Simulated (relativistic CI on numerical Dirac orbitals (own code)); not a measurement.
## At76+: sensitivity of the levels to the model

Base calculation: Dirac-Coulomb-Breit CI, orbitals from a KLI potential per configuration, model QED (radiative potential, 1s self-energy scaled to tabulated hydrogen-like ionisation energies), unscaled Slater integrals.

Configurations in the expansion (outside the closed core 1s2): 2s2 2p5, 2s 2p6, 2s2 2p4 3s, 2p6 3s, 2s2 2p4 3p, 2p6 3p, 2s2 2p4 3d, 2p6 3d, 2s 2p5 3s, 2s 2p5 3p, 2s 2p5 3d, 2s2 2p4 4s, 2s2 2p4 4p, 2s2 2p4 4d, 2s2 2p4 4f, 2s2 2p3 3s2, 2s2 2p3 3s 3p, 2s2 2p4 5s, 2s2 2p3 3s 3d, 2s2 2p4 5p, 2s 2p5 4s, 2s2 2p3 3p2, 2s2 2p4 5d, 2s2 2p4 5f, 2s2 2p4 5g, 2s 2p5 4p, 2s2 2p3 3p 3d, 2s 2p5 4d, 2s 2p5 4f, 2s 2p4 3s2, 2s2 2p3 3d2, 2s 2p4 3s 3p, 2s 2p4 3s 3d, 2s 2p4 3p2, 2s 2p5 5s, 2s 2p4 3p 3d. Levels of other configurations are missing.

The lowest level and the first level of each name with at least 55 % of one term (blank where a level has no safe partner in the second run):

| Level | Base (eV) | Shift (eV) |
| --- | --- | --- |
| 2s2 2p5 2P°_3/2 | 0.0 | 0.0 |
| 2s2 2p5 2P°_1/2 | 2664.8 | -1.3 |
| 2s 2p6 2S_1/2 | 3265.4 | +27.7 |
| 2s2 2p4 3s 4P_5/2 | 11184.6 | -3.8 |
| 2s2 2p4 3s 2P_3/2 | 11198.1 | -3.8 |
| 2s2 2p4 3s 2S_1/2 | 11265.5 | -3.8 |
| 2s2 2p4 3p 2P°_1/2 | 11432.8 | +4.5 |
| 2s2 2p4 3p 4D°_7/2 | 12111.4 | +4.0 |
| 2s2 2p4 3d 2D_3/2 | 12365.2 | +5.8 |
| 2s2 2p4 3d 4F_9/2 | 12456.5 | +5.4 |
| 2s2 2p4 3d 2P_1/2 | 12473.9 | +5.4 |
| 2s2 2p4 3s 4P_3/2 | 13865.3 | -5.0 |
| 2s2 2p4 3s 2P_1/2 | 13877.1 | -5.1 |
| 2s2 2p4 3s 2D_5/2 | 13885.0 | -5.0 |

At this charge energies of transitions that change n are usually good to better than 1 %, and those within a shell (Δn = 0) to a few per cent.

**Question.** One thing was changed in a second run, which moved the levels as shown. Which?
A. QED terms removed
B. Breit term removed
C. one mean potential for all configurations
D. valence Slater integrals scaled by 0.9
E. configuration mixing switched off

**Answer.** A. QED terms removed. QED shifts follow the density of s (and p1/2) electrons at the nucleus, so configurations move by their count of such electrons; where none moves, the smaller shifts of p3/2 electrons and of j = l + 1/2 against j = l − 1/2 set the pattern.

LS names give the leading component of a level, which can be under half, so a name can repeat, a term be missing and a line seem to break the LS rules.

Time and hardware: of two timed runs behind this, the shorter took 1.6 s of wall time and the longer 4.1 s, on one thread (processor not recorded).
